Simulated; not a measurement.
Relaxation path of Ga2(mu-Cl)2H4 (intended: bonds 4 Cl–Ga, 4 Ga–H) (positions of Ga1 and Cl6 exchanged). Calculation: PBE-D3(BJ)/def2-TZVP, restricted as run.

```xyz
8

Ga    -0.0033    -1.5977     0.0192
Ga    -1.6305     0.0066     0.0014
Cl     0.0011     1.6023     0.0083
H      2.3771    -0.0007     1.3569
H      2.3461    -0.0126    -1.3750
Cl     1.6295     0.0001    -0.0008
H     -2.3720     0.0041     1.3612
H     -2.3479    -0.0021    -1.3713
```
Charge 0, spin multiplicity 1.

Energy above the end point at the optimiser's evaluations (trial steps that it rejected included):

```
evaluation | kcal/mol
        1 | ############################## 201.86
        6 | ############### 103.03
       10 | ####### 47.97
       15 | #### 27.19
       20 | ### 22.68
       25 | ### 20.72
       29 | ### 18.98
       34 | # 5.90
       39 |  3.11
       44 |  1.86
       48 |  0.02
       53 |  0.00
```

Distances along the way (Å):

```
evaluation  Ga2–H7  Ga1–Cl3  Ga1–H4  Ga2–Cl6
----------  ------  -------  ------  -------
1             1.55     3.20    3.16     3.26
11            1.55     3.25    3.31     4.66
21            1.58     2.44    3.04     3.94
32            2.10     2.73    2.76     3.52
42            2.44     3.00    3.27     3.79
53            2.50     3.85    3.23     3.86
```

Outcome: it ends as a complex of Cl2Ga2H2 + H2 (closest contact Ga2···H7 2.5 Å), SMILES [Cl][GaH][GaH][Cl].[H][H]; an H2 unit (H4–H7 0.76 Å) sits side-on at Ga2; minimum of the loosely bound pieces (C1). Distances between the pieces and their soft modes are only loosely converged. Another start of this set ends 16.6 kcal/mol lower at this level (the intended structure, bonds 4 Cl–Ga, 4 Ga–H; C2v).
